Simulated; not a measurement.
Results of a calculation; reference values are marked as such.
Kinetic energies: the exact non-interacting value of the Kohn-Sham orbitals and orbital-free approximations, as 100 (|E| - |E exact|)/|E exact|, negative where the magnitude is too small. Species: F2+ [He] 2s2 2p3; N [He] 2s2 2p3; I51+ [He]; Eu2+ [Xe] 4f7. Code: a radial shooting solver on a logarithmic mesh with Libxc functionals. Model: non-relativistic Kohn-Sham, PBE, spin-polarised, spherical densities, point nucleus. Every spin shell is full or empty, so the densities are truly spherical. Functionals are evaluated on that one density, not self-consistently.

functional	F2+	N	I51+	Eu2+
exact (hartree)	97.5520	54.3823	2775.30	10422.7
Thomas-Fermi	-8.76	-9.18	-8.29	-5.01
von Weizsacker	-23.08	-19.01	0.00	-61.50
TF + vW	+68.17	+71.81	+91.71	+33.48
TF + vW/9	-0.21	-0.18	+2.83	-0.74
TF + vW/5	+6.63	+7.02	+11.71	+2.69
LC94	+0.13	+0.11	+2.31	-0.01
APBEK	+0.21	+0.19	+2.15	+0.03
revAPBEK	+0.80	+0.83	+3.05	+0.19
Perdew 92	-0.19	-0.16	+2.85	-0.73
Thakkar	+0.15	+0.20	+2.51	-0.73
Pearson	-2.86	-3.19	-2.27	-0.93
LKT	+42.22	+44.93	+62.71	+17.48
DePristo-Kress	-0.55	-0.74	+3.02	-0.20
Ernzerhof	+1.14	+1.26	+6.78	-0.49

Timing: 4 timed runs behind this took 0.04 to 0.2 s of wall time each, on one thread (processor not recorded).
